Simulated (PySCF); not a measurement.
Intended: C$_{3}$H$_{11}$BOSi (SMILES C[SiH2]OB(C)C), singlet, at a GFN2-xTB geometry, CASSCF(8,9)/STO-3G (PySCF).

Input for PySCF:
```python
from pyscf import gto, scf, mcscf
import numpy

mol = gto.Mole()
mol.atom = '''
    Si    1.25838149    0.66101833    0.66657950
    C     2.68106956   -0.31066938   -0.12627620
    O    -0.10915732   -0.09339703    0.26801963
    B    -1.31377898   -0.24903650   -0.26157561
    C    -2.06450699   -1.64303107   -0.08311242
    C    -2.00730606    0.93628025   -1.07084896
    H     1.28071534    0.60249270    2.13034886
    H     1.27556565    2.05496831    0.19921799
    H     2.63212154   -0.28704488   -1.21212279
    H     2.66850957   -1.35414546    0.17779959
    H     3.63977808    0.10540996    0.16768989
    H    -2.57908175   -1.95026863   -0.99004780
    H    -2.82546079   -1.55528625    0.69081139
    H    -1.39207191   -2.44259540    0.21619849
    H    -1.89108851    0.76983387   -2.14075355
    H    -1.56396450    1.90289339   -0.84511701
    H    -3.07574911    0.99636569   -0.88099168
'''
mol.basis = 'sto-3g'
mol.verbose = 4
mol.build()

mf = scf.RHF(mol)
mf.kernel()
mc = mcscf.CASSCF(mf, 9, 8)
mc.fix_spin_(ss=0.0)
mc.max_cycle_macro = 1
mc.kernel()
occ = numpy.linalg.eigvalsh(mc.fcisolver.make_rdm1(mc.ci, mc.ncas, mc.nelecas))[::-1]
ss = mc.fcisolver.spin_square(mc.ci, mc.ncas, mc.nelecas)[0]
print('natural occupations', occ.round(4), ' <S^2>', round(ss, 4))
```

Output, abridged:

```
max_cycle_macro = 1
max_cycle_micro = 4
conv_tol = 1e-07
conv_tol_grad = None
orbital rotation max_stepsize = 0.02
orbital rotation threshold for CI restart = 0.01
augmented hessian ah_max_cycle = 30
augmented hessian ah_conv_tol = 1e-12
augmented hessian ah_linear dependence = 1e-14
augmented hessian ah_level shift = 1e-08
augmented hessian ah_start_tol = 2.5
augmented hessian ah_start_cycle = 3
augmented hessian ah_grad_trust_region = 3
kf_trust_region = 3
kf_interval = 4
ci_response_space = 4
ci_grad_trust_region = 3
with_dep4 0
natorb = False
canonicalization = True
sorting_mo_energy = False
ao2mo_level = 2
internal_rotation = False
******** <class 'pyscf.fci.addons.SpinPenaltyFCISolver'> ********
max. cycles = 50
conv_tol = 1e-08
davidson only = True
linear dependence = 1e-12
level shift = 0.001
max iter space = 12
nroots = 1
pspace_size = 400
spin = None
CASCI E = -502.586367032741  S^2 = 0.0000000
Set conv_tol_grad to 0.000316228
macro iter   1 ( 21 JK    4 micro), CASSCF E = -502.596890352717  dE = -1.05233200e-02  S^2 = 0.0000000
               |grad[o]|=0.0178  |grad[c]|=0.0175  |ddm|=0.0321  |maxRot[o]|=0.307
1-step CASSCF not converged,   1 macro ( 21 JK   4 micro) steps
CASSCF canonicalization
Density matrix diagonal elements [1.99502664 1.98684289 1.98724069 1.99401398 0.00788485 0.00333542
 0.00980712 0.01204801 0.00380042]
CASSCF energy = -502.596890352717
CASCI E = -502.596890352717  E(CI) = -11.1775996245613  S^2 = 0.0000000
natural occupations [1.9990e+00 1.9964e+00 1.9877e+00 1.9804e+00 1.8300e-02 9.3000e-03
 5.2000e-03 2.3000e-03 1.3000e-03]  <S^2> 0.0
```

Why isn't this the intended calculation, and what should change?

max_cycle_macro is too small. The run doesn't converge: `1-step CASSCF not converged,   1 macro ( 21 JK   4 micro) steps`. Mend: leave the default.
```diff
 mc.fix_spin_(ss=0.0)
-mc.max_cycle_macro = 1
 mc.kernel()
```
The mended run converges to -502.64485 Eh.
